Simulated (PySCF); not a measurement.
A TDDFT job was run through a driver script with this input:

```
{"job": {"kind": "uv", "xc": "wB97X-D", "basis": "def2-SVPD", "ip": false, "nstates": 10}, "charge": 0, "multiplicity": 1}
W     -1.395907    -1.409031    -0.007623
Cl    -1.120800    -1.082501     2.315623
Cl    -1.058827    -1.113511    -2.327469
O     -3.082601    -1.183732    -0.042951
O     -1.145209    -3.092398     0.014171
N      1.126029    -1.012429    -0.006524
C      1.773221    -1.300244     1.280424
C      1.759212    -1.887553    -1.004271
C      1.318564     0.399525    -0.370226
C      0.379904     1.323185     0.383314
N     -1.027761     1.116687     0.009614
C     -1.314768     1.769786    -1.274855
C     -1.915743     1.734885     1.005673
H      2.868933    -1.190081     1.181861
H      1.540277    -2.328010     1.586693
H      1.409974    -0.631888     2.066751
H      2.849441    -1.707884    -1.035865
H      1.327800    -1.709512    -1.994596
H      1.574472    -2.934507    -0.730293
H      1.147447     0.491548    -1.452285
H      2.365900     0.702888    -0.181724
H      0.672267     2.374947     0.202566
H      0.467052     1.146881     1.464977
H     -1.220279     2.866008    -1.166796
H     -2.336942     1.525390    -1.590680
H     -0.635611     1.421812    -2.058741
H     -1.749559     2.827067     1.042584
H     -2.959074     1.538504     0.725947
H     -1.736930     1.301979     1.995230
```

Computed with PySCF, TDDFT wB97X-D/def2-SVPD, vertical, gas phase, core orbitals frozen in the response, def2 core potentials past Kr. Job line and output are in the format of a driver script around the code.

**Question.** Give the output.

**Answer.** 
```
coarse grid: 112800 points
cycle   1  E = -1484.7016195955  dE = -1.153e+01  |g| = 1.532e+00  |ddm| = 1.516e+01
cycle   2  E = -1482.1627207083  dE =  2.539e+00  |g| = 4.015e+00  |ddm| = 6.865e+00
cycle   3  E = -1485.1562517253  dE = -2.994e+00  |g| = 3.910e-01  |ddm| = 5.544e+00
cycle   4  E = -1485.1864994551  dE = -3.025e-02  |g| = 1.502e-01  |ddm| = 1.522e+00
cycle   5  E = -1485.1914043312  dE = -4.905e-03  |g| = 4.436e-02  |ddm| = 3.755e-01
cycle   6  E = -1485.1918609755  dE = -4.566e-04  |g| = 7.232e-03  |ddm| = 8.915e-02
cycle   7  E = -1485.1918850429  dE = -2.407e-05  |g| = 3.915e-03  |ddm| = 4.013e-02
cycle   8  E = -1485.1918907510  dE = -5.708e-06  |g| = 1.409e-03  |ddm| = 1.037e-02
final grid: 236688 points
cycle   9  E = -1485.1807261759  dE = -2.499e-05  |g| = 3.384e-03  |ddm| = 1.471e-01
cycle  10  E = -1485.1807216452  dE =  4.531e-06  |g| = 6.136e-03  |ddm| = 1.545e-02
cycle  11  E = -1485.1807284767  dE = -6.831e-06  |g| = 1.007e-03  |ddm| = 7.424e-03
cycle  12  E = -1485.1807286830  dE = -2.064e-07  |g| = 2.520e-04  |ddm| = 2.764e-03
cycle  13  E = -1485.1807286973  dE = -1.432e-08  |g| = 2.505e-04  |ddm| = 7.648e-04
cycle  14  E = -1485.1807287117  dE = -1.431e-08  |g| = 6.872e-05  |ddm| = 4.948e-04
cycle  15  E = -1485.1807287136  dE = -1.902e-09  |g| = 2.393e-05  |ddm| = 2.229e-04
cycle  16  E = -1485.1807287140  dE = -3.956e-10  |g| = 7.279e-06  |ddm| = 9.134e-05
converged SCF energy = -1485.1807287140

Static polarisability (au): isotropic 157.082, principal 148.468 159.673 163.106

Singlet excitations
state   eV       nm        f      main configurations
  1   4.5242    274.0   0.00000   H-4->L 0.62, H->L 0.18, H-5->L 0.18
  2   4.9413    250.9   0.00008   H-4->L+1 0.46, H-1->L 0.17, H-5->L+1 0.15
  3   4.9576    250.1   0.00006   H-1->L 0.74
  4   5.1391    241.3   0.00103   H-3->L 0.88
  5   5.1780    239.4   0.02871   H-2->L 0.75
  6   5.1997    238.4   0.00022   H->L 0.72, H-4->L 0.18
  7   5.5523    223.3   0.00000   H-5->L 0.71, H-4->L 0.17
  8   5.5802    222.2   0.00006   H-3->L+1 0.73, H-4->L+2 0.14
  9   5.7012    217.5   0.00897   H-6->L 0.65, H->L+1 0.12
 10   5.7044    217.3   0.00022   H-2->L+1 0.72

Triplet excitations (Tamm-Dancoff, eV): 4.2885 4.3427 4.3854 4.6256
```

Geometry: PBE0-D3(BJ)/def2-SVP; no solvent, vibrations or thermal averaging. Atoms past krypton carry effective core potentials; spin–orbit coupling is left out.

The species is WCl2O2(tmeda), `C[N]1(C)CC[N](C)(C)->[W]<-1(=[O])(=[O])([Cl])[Cl]`.

The SCF starts on a coarse grid; the energy jumps when the final grid takes over, and dE counts afresh there. H and L stand for HOMO and LUMO.

wB97X-D is run here without its empirical dispersion term; that term would change no orbital, density or response property at a fixed geometry.

Time and hardware: the TDDFT wB97X-D/def2-SVPD run behind this (29 atoms in its input) took 3.2 min of wall time on 2 threads of Intel Xeon 6975P-C, with a peak memory of 3.9 GiB. The host was shared with other jobs, which can slow a run.
